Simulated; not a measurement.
`C=C1[SiH2]C1=C`, relaxed with RKS PBE0-D4/def2-TZVP in the Gaussian-basis code of the program from a PBE-D4/def2-SVP geometry. The force threshold is 0.005 eV/Å; the program also tests the step.

Total charge 0; spin multiplicity 1.

Start:

```xyz
11

C    -1.549   -0.795    0.909
C    -0.640   -0.350    0.017
Si    0.033   -0.125   -1.706
C     0.640    0.352   -0.010
C     1.515    0.924    0.843
H    -2.459   -1.327    0.588
H    -1.414   -0.643    1.996
H    -0.548    0.912   -2.620
H     0.646   -1.284   -2.433
H     2.439    1.405    0.483
H     1.337    0.932    1.934
```

| step | energy (eV) | largest force (eV/Å) | largest move (Å) |
| --- | --- | --- | --- |
| 1 | -12113.6772 | 0.546 | 0.000 |
| 2 | -12113.7372 | 0.319 | 0.030 |
| 3 | -12113.7437 | 0.095 | 0.012 |
| 4 | -12113.7446 | 0.058 | 0.019 |
| 5 | -12113.7448 | 0.031 | 0.010 |
| 6 | -12113.7449 | 0.014 | 0.008 |
| 7 | -12113.7449 | 0.008 | 0.002 |
| 8 | -12113.7449 | 0.003 | 0.001 |

End:

```xyz
11

C    -1.521   -0.777    0.901
C    -0.637   -0.356    0.003
Si    0.033   -0.124   -1.689
C     0.638    0.354   -0.025
C     1.487    0.905    0.836
H    -2.421   -1.305    0.606
H    -1.378   -0.611    1.966
H    -0.551    0.893   -2.594
H     0.648   -1.261   -2.413
H     2.400    1.386    0.502
H     1.302    0.896    1.908
```

Hardware: 4 threads of an AMD EPYC 7R43 on a shared host. Wall time 33 s, peak host memory 0.5 GiB.
